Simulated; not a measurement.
`CCBBO` + `B/C=N/C` → `B/C=N\BO` + `CBCC`  (redistribution)

Isolated molecules relaxed with PBE0-D4/def2-TZVP; ΔE leaves out vibrations. CCSD(T)/CBS is the MP2 limit (def2-TZVPP, def2-QZVPP) plus CCSD(T) − MP2 in def2-TZVPP, frozen cores. Double bonds are as drawn, so ΔE can hold a change between cis and trans. Functionals use def2-TZVPP. B3LYP here is the variant with VWN-RPA as its local correlation; programs differ in this. One conformer a species, not always the lowest. Close contacts that the SMILES don't draw, and that count in the energies: N···B 1.92 Å in `B/C=N\BO`.

```
             level  ΔE (kJ/mol)
            r2SCAN       -177.4
              PBE0       -167.3
             B3LYP       -156.9
     HF/def2-TZVPP       -128.2
SCS-MP2/def2-TZVPP       -162.3
     HF/def2-QZVPP       -128.6
    MP2/def2-QZVPP       -178.3
SCS-MP2/def2-QZVPP       -163.1
```

Q: What does CCSD(T)/CBS give? (Best estimate.)

A: The calculation gave: -162.5 kJ/mol. The listed levels differ from it by -14.9, -4.8, 5.6, 34.3, 0.2, 33.9, -15.8, -0.6 kJ/mol.

Largest T1 diagnostic among the species: 0.016.

In def2-TZVPP, CCSD(T) changes the Hartree–Fock value by −32.8 kJ/mol (the triples alone add −5.8 kJ/mol) and MP2 changes it by −49.1 kJ/mol. The D4 term adds −3.1 kJ/mol with B3LYP and −1.5 kJ/mol with PBE0; it sums over pairs of atoms, weighted by their polarisabilities, and B3LYP, whose exchange is more repulsive, gets the larger term.

CCSD(T)/CBS has its own doubt, a few kJ/mol and more with outer-core shells, so smaller differences from it don't rank the levels.

Wall-clock times of runs on species here (10 to 13 atoms): PBE0-D4/def2-TZVPP single point (4 runs), 2 to 3.5 s each on 2 to 4 threads; MP2/def2-QZVPP single point (4 runs), 18 to 35 s each on 2 to 4 threads; PBE0-D4/def2-TZVP vibrational analysis (3 runs), 92 s to 2.8 min each on 2 threads; CCSD(T)/def2-TZVPP single point (4 runs), 54 s to 5.4 min each on 2 to 4 threads. They ran on Arm Neoverse V1 or Arm Neoverse V2 (where recorded). Some hosts were shared with other jobs. The program was a development build.
